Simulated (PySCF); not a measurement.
Input file for PySCF: R-HF/STO-3G on Al2Br2H4 (SMILES [AlH2][Br].[AlH2][Br]), a point of a bond scan (R = 1.723 Å).

```python
from pyscf import gto, scf, dft, mp
from pyscf.data.elements import chemcore

mol = gto.M(
    atom='''
    Al    1.71222689    0.01315889   -0.00901297
    Al   -1.71220507   -0.01328194   -0.01235774
    Br   -0.01387739    1.79798504   -0.00539268
    H     2.48922212    0.02802003    1.52869245
    H     2.39371034    0.01028497   -1.41938263
    Br    0.01386723   -1.79792776    0.01534077
    H    -2.42141804   -0.01070176    1.38417364
    H    -2.39080664   -0.02665738   -1.42405585
    ''',
    basis='sto-3g',
    charge=0, spin=0, verbose=3, max_memory=1800)
mf = scf.RHF(mol)
mf.conv_tol = 1e-8
mf.max_cycle = 100
mf.kernel()
if not mf.converged:
    mf = mf.newton().run(mf.mo_coeff, mf.mo_occ)
```

It printed:

```
converged SCF energy = -5569.86237135115
```

Self-consistency was reached.

Cost: roughly 0.4 core-seconds.
